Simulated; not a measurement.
Reactions of CH8SeSi2 (`C[SiH]([SiH3])[SeH]`).

Calculated with an electronic-structure code (gas phase, PBE0-D4/def2-TZVP geometries, no zero-point term in ΔE). CCSD(T)/CBS adds triple-zeta CCSD(T) − MP2 to the extrapolated MP2 energy (def2 sets, frozen cores). DFT in def2-TZVPP. For As, Br, Ge, Se outer-core shells are correlated without core-valence functions, which leaves a few kJ/mol of doubt a bond. Scalar relativity is left out up to krypton. One conformer a species, not always the lowest. Close contacts that the SMILES don't draw, and that count in the energies: Se···Al 2.74 Å in `[OH][Al]([F])[CH2][SeH]`.

```
                                                                                               reaction  CCSD(T)/CBS(def2) (kJ/mol)
                                          `C[SiH]([SiH3])[SeH]` + `NCS` → `C[SiH](S)[SeH]` + `NC[SiH3]`                           ?
                            `C[SiH]([SiH3])[SeH]` + `COC(O)(F)F` → `CO[SiH](C)[SeH]` + `OC(F)(F)[SiH3]`                           ?
                        `C[SiH]([SiH3])[SeH]` + `O[SiH](Cl)Br` → `O[SiH]([SiH3])[SeH]` + `C[SiH](Cl)Br`                           7
                                `C[SiH]([SiH3])[SeH]` + `CC(F)C=N` → `C[SiH](F)[SeH]` + `CC([SiH3])C=N`                        -202
                      `C[SiH]([SiH3])[SeH]` + `C=C([SiH3])OC` → `C=C([SiH3])[SeH]` + `CO[SiH](C)[SiH3]`                         -34
                                         `C[SiH]([SiH3])[SeH]` + arsine → `C[SiH]([SiH3])[AsH2]` + H₂Se                           ?
                                  `C[SiH]([SiH3])[SeH]` + `FC(F)Br` → `FC([SiH3])Br` + `C[SiH](F)[SeH]`                        -180
                             `C[SiH]([SiH3])[SeH]` + `N[BH][GeH3]` → `C[SiH]([SiH3])BN` + `[GeH3][SeH]`                          26
                `C[SiH]([SiH3])[SeH]` + `[NH2][AlH][SiH3]` → `C[SiH]([SiH3])[SiH3]` + `[NH2][AlH][SeH]`                         -54
`C[SiH]([SiH3])[SeH]` + `[OH][Al]([F])[CH2][SiH3]` → `[OH][Al]([F])[CH2][SeH]` + `C[SiH]([SiH3])[SiH3]`                         114
```

(1) Fill in the missing values. (Estimate.)

Largest T1 diagnostic: 0.013, for `C[SiH]([SiH3])BN`.

Answers

(1) Computed: `C[SiH]([SiH3])[SeH]` + `NCS` → `C[SiH](S)[SeH]` + `NC[SiH3]`: -95.8 kJ/mol; `C[SiH]([SiH3])[SeH]` + `COC(O)(F)F` → `CO[SiH](C)[SeH]` + `OC(F)(F)[SiH3]`: -85.7 kJ/mol; `C[SiH]([SiH3])[SeH]` + arsine → `C[SiH]([SiH3])[AsH2]` + H₂Se: +31.2 kJ/mol.

Wall times of runs on species here (3 to 15 atoms): PBE0-D4/def2-TZVPP single point (29 runs), 0.35 to 6.5 s each on 2 to 4 threads, plus one NVIDIA H100 GPU for 2 of the runs; PBE0-D4/def2-TZVP relaxation (29 runs), 1.4 to 50 s each on 2 to 4 threads, plus one NVIDIA H100 GPU for 2 of the runs; PBE0-D4/def2-TZVP vibrational analysis (15 runs), 4.5 s to 3.7 min each on 2 to 4 threads; CCSD(T)/def2-TZVPP single point (29 runs), 0.95 s to 16 min each on 2 to 4 threads, plus one NVIDIA H100 GPU for 2 of the runs. They ran on various AMD EPYC, Arm Neoverse and Intel Xeon processors (where recorded). Some hosts and some GPUs were shared, and the program was a development build.
